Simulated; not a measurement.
Reactions of BBrH2O2, SMILES `OB(O)Br`.

Gas-phase electronic energies from the program, PBE0-D4/def2-TZVP geometries. CCSD(T)/CBS is the MP2 limit (def2-TZVPP, def2-QZVPP) plus CCSD(T) − MP2 in def2-TZVPP, frozen cores. DFT in def2-TZVPP. def2 core potentials past Kr. For Br, Ge, Te outer-core shells are correlated without core-valence functions, which leaves a few kJ/mol of doubt a bond. Scalar relativity is left out up to krypton. One conformer a species, not always the lowest.

```
                                                                                                         reaction  CCSD(T)/CBS(def2) (kcal/mol)
                                                              `OB(O)Br` + `F[SiH]1CN1` → `OB(F)Br` + `O[SiH]1CN1`                           5.1
`OB(O)Br` + `C[B-]1(Cl)OC(C(F)(F)F)=CC(C(F)(F)F)=[O+]1` → `O[B-]1(O)OC(C(F)(F)F)=CC(C(F)(F)F)=[O+]1` + `CB(Cl)Br`                             ?
                                                    `OB(O)Br` + `B[SiH2]O[SiH2]F` → `BB(O)Br` + `O[SiH2]O[SiH2]F`                          -0.7
                                                              `OB(O)Br` + `[SiH3][TeH]` → `OB(O)[Te][SiH3]` + HBr                             ?
                                                                     `OB(O)Br` + `O[SiH3]` → `OB(O)O[SiH3]` + HBr                         -12.8
                                                     `OB(O)Br` + `[SiH3][O][GeH]` → `OB(Br)O[SiH3]` + `[OH][GeH]`                             ?
                                                  `OB(O)Br` + `C=C[SiH2]O[SiH3]` → `OB(O)O[SiH3]` + `C=C[SiH2]Br`                          -9.7
                                                                           `OB(O)Br` + `CCC` → `CC(C)B(O)O` + HBr                          18.5
                                                                  `OB(O)Br` + `Cl[Si]Br` → `OB(O)Cl` + `Br[Si]Br`                          -1.9
                                                                `OB(O)Br` + `COB[SiH3]` → `COB(O)Br` + `OB[SiH3]`                           1.2
```

Fill in the missing values. (An estimate is asked.)

Computed: `OB(O)Br` + `C[B-]1(Cl)OC(C(F)(F)F)=CC(C(F)(F)F)=[O+]1` → `O[B-]1(O)OC(C(F)(F)F)=CC(C(F)(F)F)=[O+]1` + `CB(Cl)Br`: +12.8 kcal/mol; `OB(O)Br` + `[SiH3][TeH]` → `OB(O)[Te][SiH3]` + HBr: +7.9 kcal/mol; `OB(O)Br` + `[SiH3][O][GeH]` → `OB(Br)O[SiH3]` + `[OH][GeH]`: +0.1 kcal/mol.

Largest T1 diagnostic: 0.016, for `[OH][GeH]`.

Wall-clock times of runs on species here (2 to 20 atoms): PBE0-D4/def2-TZVPP single point (28 runs), 0.5 to 18 s each on 2 to 11 threads, plus one NVIDIA H100 GPU for 3 of the runs; MP2/def2-QZVPP single point (24 runs), 3.5 to 43 s each on 2 to 11 threads, plus one NVIDIA H100 GPU for 4 of the runs; PBE0-D4/def2-TZVP relaxation (28 runs), 2.5 s to 1.7 min each on 2 to 11 threads, plus one NVIDIA H100 GPU for 4 of the runs; PBE0-D4/def2-TZVP vibrational analysis (24 runs), 3.5 s to 4 min each on 2 to 4 threads, plus one NVIDIA H100 GPU for one of the runs. They ran on various AMD EPYC, Arm Neoverse and Intel Xeon processors (where recorded). Some hosts and some GPUs were shared with other jobs. The program was a development build.
